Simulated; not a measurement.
`CN([SiH3])[SiH2]F`. Charge 0, multiplicity 1.

Cartesian coordinates in Å:
```
C 1.393 -0.527 0.284
N 0.065 -0.018 -0.065
Si -1.235 -1.161 0.039
Si -0.129 1.649 -0.367
F -0.166 2.521 0.978
H 1.498 -0.692 1.361
H 1.593 -1.474 -0.227
H 2.169 0.179 -0.023
H -0.969 -2.304 -0.876
H -2.492 -0.472 -0.343
H -1.359 -1.710 1.417
H -1.417 1.868 -1.057
H 1.048 2.142 -1.121
```

Task: What are the harmonic wavenumbers in cm⁻¹ at PBE0-D4/def2-TZVP (finite differences of forces, unscaled)? (Best estimate.)

Result: The calculation gave: 57, 104, 132, 156, 216, 265, 334, 569, 633, 705, 730, 783, 861, 920, 925, 941, 958, 964, 995, 1140, 1145, 1225, 1461, 1490, 1505, 2206, 2213, 2244, 2248, 2270, 3023, 3085, 3106.

Task: Is this a minimum?

Result: Yes, all 33 modes are real.

Task: Give the ideal-gas thermochemistry at 298.15 K and 1 bar (rigid rotor, harmonic oscillator; point group C1, symmetry number 1).

Result: Zero-point energy 236.9 kJ/mol; H(298) − E = 260.6 kJ/mol; entropy 370.4 J/(mol·K), of which translation 167.4, rotation 115.1, vibration 88.0; G(298) − E = 150.2 kJ/mol. Modes under 100 cm⁻¹ are hindered rotations or soft bends, so the harmonic entropy is rough.

Task: And at 400, 500, 600, 800 and 1000 K?

Result: 
```csv
T (K),H − E (kJ/mol),S (J/mol/K),G − E (kJ/mol)
400,274.6,410.4,110.4
500,290.8,446.5,67.5
600,309.0,479.7,21.2
800,350.5,539.2,-80.8
1000,396.8,590.8,-193.9
```

Wall-clock times of runs on this molecule (13 atoms): PBE0-D4/def2-TZVP relaxation, 40 s; PBE0-D4/def2-TZVP vibrational analysis, 2.9 min. They ran on 4 threads of Arm Neoverse V2. The hosts were shared with other jobs. The program was a development build.
